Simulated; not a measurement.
Coulomb parameter of the 5f shell of the einsteinium ion Es3+ in the model configuration [Rn] 5f9 7s1, as a second difference U = [E(n + 0.5) + E(n - 0.5) - 2 E(n)] / (0.5)^2 with all orbitals relaxed. "Bare": the charge of the atom changes with n. "Screened": the 7s shell takes up the change at fixed total charge, which measures U(5f,5f) + U(7s,7s) - 2 U(5f,7s). Calculated with a radial shooting solver on a logarithmic mesh with Libxc functionals: scalar-relativistic Kohn-Sham, PBE, spin-unpolarised, spherical densities, finite nucleus; Fermi nuclear charge, rms radius 5.85 fm (estimated from 0.836 A^(1/3) + 0.57 fm). Estimate both.

Answer. U(bare) = 16.267 eV, U(screened by 7s) = 4.962 eV, against the Slater integral F0(5f,5f) = 23.424 eV with frozen orbitals.

Run times: 5 timed runs behind this took 0.18 to 0.19 s of wall time each (median 0.19 s), on one thread (processor not recorded).
